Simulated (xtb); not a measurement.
Intended: CH₅N₂ (SMILES NC=[NH2+]), charge +1, singlet, at a GFN2-xTB geometry, atoms displaced at random by about 0.06 Å a coordinate, GFN2-xTB in xtb.

xtb was given this input:
```
$ xtb mol.xyz --gfn 2 --chrg 1 --uhf 0 --ohess --iterations 3 --json

# file mol.xyz
8

N      1.19087729     0.25981827    -0.01156146
C      0.02075647    -0.44562901     0.09836673
N     -1.10619630     0.10471342    -0.19009279
H      1.21897227     1.16171929    -0.26539816
H      2.04131155    -0.30250763     0.27120011
H      0.06112220    -1.41610646     0.64052262
H     -1.29181133     1.08187086    -0.54665151
H     -2.03240370    -0.39108638    -0.05385068
```

It wrote (shortened):

```
          :  Broyden damping             0.4000000          :
          :  net charge                          1          :
          :  unpaired electrons                  0          :
          ...................................................

 iter      E             dE          RMSdq      gap      omega  full diag
   1    -10.1740665 -0.101741E+02  0.453E+00    3.98       0.0  T
   2    -10.2137634 -0.396969E-01  0.294E+00    5.18       1.0  T
   3    -10.2223372 -0.857378E-02  0.155E+00    4.70       1.0  T

   *** convergence criteria cannot be satisfied within 3 iterations ***

         #    Occupation            Energy/Eh            Energy/eV
      -------------------------------------------------------------
         1        2.0000           -0.9164277             -24.9373
       ...           ...                  ...                  ...
         3        2.0000           -0.8281320             -22.5346
         4        2.0000           -0.8015675             -21.8118
         5        2.0000           -0.7861055             -21.3910
         6        2.0000           -0.7537696             -20.5111
         7        2.0000           -0.7374708             -20.0676
ERROR STOP

Error termination. Backtrace:
         8        2.0000           -0.7109559             -19.3461
         9        2.0000           -0.6469220             -17.6036 (HOMO)
        10                         -0.4742568             -12.9052 (LUMO)
        11                         -0.2522253              -6.8634
        12                         -0.2027339              -5.5167
        13                         -0.1458296              -3.9682
        14                         -0.0955320              -2.5996
       ...                                ...                  ...
        17                          0.3035197               8.2592
      -------------------------------------------------------------
                  HL-Gap            0.1726652 Eh            4.6985 eV
             Fermi-level           -0.5605894 Eh          -15.2544 eV

########################################################################
[ERROR] Program stopped due to fatal error
-3- Single point calculation terminated
-2- xtb_calculator_singlepoint: Electronic structure method terminated
-1- scf: Self consistent charge iterator did not converge
########################################################################

abnormal termination of xtb
```

### Question
Why isn't this the intended calculation, and what should change?

### Answer
--iterations 3 is too few SCF cycles. The run doesn't converge: `-1- scf: Self consistent charge iterator did not converge`. Mend: leave the default.
```diff
-$ xtb mol.xyz --gfn 2 --chrg 1 --uhf 0 --ohess --iterations 3 --json
+$ xtb mol.xyz --gfn 2 --chrg 1 --uhf 0 --ohess --json
```
The mended run converges, and --ohess relaxes the displaced structure to a minimum with a total energy of -10.09767 Eh. (The E column of the SCF iterations is the electronic energy alone, without the repulsion term.)
